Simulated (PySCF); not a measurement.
## Ac⁸³⁺ (actinium, charge +83) across methods

[He] 2s2 2p2, high-spin 3P determinant. Calculation: PySCF 2.14, in an even-tempered Gaussian basis (18 s from 70 bohr⁻², ratio 2.2; 13 p from 91 bohr⁻², ratio 2.2; 5 d from 330 bohr⁻², ratio 2.4; 5 f from 500 bohr⁻², ratio 2.4; 4 g from 750 bohr⁻², ratio 2.4); scalar relativity by spin-free X2C-1e.

```
method   E (hartree)  mean ε 2s α (eV)  mean ε 2s β (eV)  mean ε 2p α (eV)  Σ⟨r²⟩ (bohr²)   ⟨S²⟩
   UHF  -13077.28805          -29183.5          -29018.8          -26283.0        0.01521  2.000
   PBE     -13079.85          -28946.8          -28861.9          -26069.1        0.01522  2.000
   LDA     -13066.47          -28925.3          -28838.8          -26056.2        0.01523  2.000
r2SCAN     -13079.09          -28975.1          -28872.2          -26094.7        0.01522  2.000
 M06-L     -13078.55          -28972.6          -28873.2          -26092.4        0.01521  2.000
  BP86     -13081.29          -28949.5          -28866.2          -26072.1        0.01522  2.000
  PBE0     -13079.25          -29006.3          -28901.6          -26122.8        0.01522  2.000
```

Spin-orbit coupling is strong in this species (close to jj coupling), so the high-spin LS determinant is a model state, not a physical level.
